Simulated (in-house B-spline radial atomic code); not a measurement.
The outermost shell (largest non-relativistic mean radius) with and without relativity; Dirac values are averaged over j. Computed with an all-electron radial atomic-structure program (B-spline basis): non-relativistic Hartree-Fock and Dirac-Hartree-Fock, averages of the configuration (point nuclei without relativity, finite nuclei with it).

For ions that NIST doesn't list, the configuration is carried over from the isoelectronic series.

| ion | configuration | outermost shell | radius non-relativistic (bohr) | radius Dirac (bohr) | radius change (%) | level non-relativistic (eV) | level Dirac (eV) | spin-orbit splitting (eV) |
| --- | --- | --- | --- | --- | --- | --- | --- | --- |
| Cu2+ | [Ar] 3d9 | 3d | 0.90013 | 0.90423 | 0.45498 | -40.046 | -39.73 | 0.34743 |
| Ag2+ | [Kr] 4d9 | 4d | 1.287 | 1.2974 | 0.81033 | -36.680 | -36.11 | 0.6753 |
| Au2+ | [Xe] 4f14 5d9 | 5d | 1.4588 | 1.4813 | 1.5371 | -34.728 | -33.502 | 1.8106 |
| Rg2+ | [Rn] 5f14 6d7 7s2 | 7s | 2.9192 | 2.2974 | -21.3 | -22.612 | -30.601 | - |

Timing: 8 timed runs behind this needed 0.05 to 2.3 s of wall time each (median 0.78 s), on one thread (processor not recorded).
